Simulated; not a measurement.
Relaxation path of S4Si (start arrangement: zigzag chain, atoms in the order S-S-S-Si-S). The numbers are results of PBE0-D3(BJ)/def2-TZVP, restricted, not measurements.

```xyz
5

S     -0.4270     0.0000    -3.7149
S      0.6405     0.0000    -1.8574
S     -0.4270     0.0000     0.0000
Si     0.6405     0.0000     1.8574
S     -0.4270     0.0000     3.7149
```
Charge 0, spin multiplicity 1.

Energy above the end point at the optimiser's evaluations (trial steps that it rejected included):

```
evaluation | kcal/mol
        1 | ############################## 103.21
        2 | ####################### 80.08
        3 | ##################### 72.45
        5 | ################### 64.07
        6 | ################## 61.45
        7 | ################# 59.83
        8 | ################# 58.73
        9 | ################# 57.99
       11 | ################ 55.95
       12 | ################ 55.13
       13 | ################ 53.57
       14 | ############### 51.53
       16 | ############ 41.51
       17 | ######## 28.89
       18 | #### 12.30
       19 | # 2.74
       20 |  0.34
       22 |  0.00
       23 |  0.00
       24 |  0.00
```

Distances along the way (Å):

```json
[
 {"evaluation": "1", "S1–Si4": "5.67"},
 {"evaluation": "5", "S1–Si4": "5.09"},
 {"evaluation": "10", "S1–Si4": "4.51"},
 {"evaluation": "14", "S1–Si4": "3.36"},
 {"evaluation": "19", "S1–Si4": "2.08"},
 {"evaluation": "24", "S1–Si4": "2.10"}
]
```

Outcome: the atoms rearrange to a network that is planar, 5 bonds (1 S with 1 neighbour, 3 S with 2 neighbours, 1 Si with 3 neighbours); minimum (C2v). The multiplicity was held at 1; other spin states were not compared, and one may lie lower.
